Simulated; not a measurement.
Reactions of `C=CC#N`.

Calculated with an electronic-structure code (gas phase, PBE0-D4/def2-TZVP geometries, no zero-point term in ΔE). CCSD(T)/CBS adds triple-zeta CCSD(T) − MP2 to the extrapolated MP2 energy (def2 sets, frozen cores). This one scheme is used for every species. Functionals use def2-TZVPP. def2 core potentials past Kr. For Se, Sn outer-core shells are correlated without core-valence functions, which leaves a few kJ/mol of doubt a bond. Scalar relativity is left out up to krypton. One conformer a species, not always the lowest.

```tsv
reaction	HF/CBS(def2) (kJ/mol)	PBE-D4 (kJ/mol)	r2SCAN-D4 (kJ/mol)	CCSD(T)/CBS(def2) (kJ/mol)
`C=CC#N` + `CBO` → `C=COBC` + `C#N`	76	77	77	73
`C=CC#N` + `O=CO` → `N#COC=O` + ethylene	124	120	123	126
`C=CC#N` + `F[Si](F)(F)[SeH]` → `C=C[Se][Si](F)(F)F` + `C#N`	54	46	48	37
`C=CC#N` + `[Cl][SnH]([Cl])[Cl]` → `N#[C][Sn]([Cl])([Cl])[Cl]` + ethylene	4	18	16	-3
```

Largest T1 diagnostic: 0.017, for `N#COC=O`.

Wall-clock times of runs on species here: PBE0-D4/def2-TZVP vibrational analysis (9 runs), 3.6 s to 2.7 min each. They ran on 2 to 4 threads of various AMD EPYC and Arm Neoverse processors (where recorded). Some shared hosts; development build.
